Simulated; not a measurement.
Q: The roentgenium ion Rg13+ is in [Hg] 5f14 6p4. All-electron calculation, non-relativistic Kohn-Sham, PBE, spin-polarised, spherical densities, point nucleus. Program: a radial shooting solver on a logarithmic mesh with Libxc functionals. Open shells are filled with parallel spins first. One electron is removed from 6p, 6s, 5f, 5d in turn, with full relaxation. Which removal costs least, and what does each cost?

A: 6p 250.42 eV; 6s 279.58 eV; 5f 310.05 eV; 5d 492.29 eV. The 6p electron leaves first.

Timing: 5 timed runs behind this needed 0.25 to 0.31 s of wall time each (median 0.27 s), on one thread (processor not recorded).
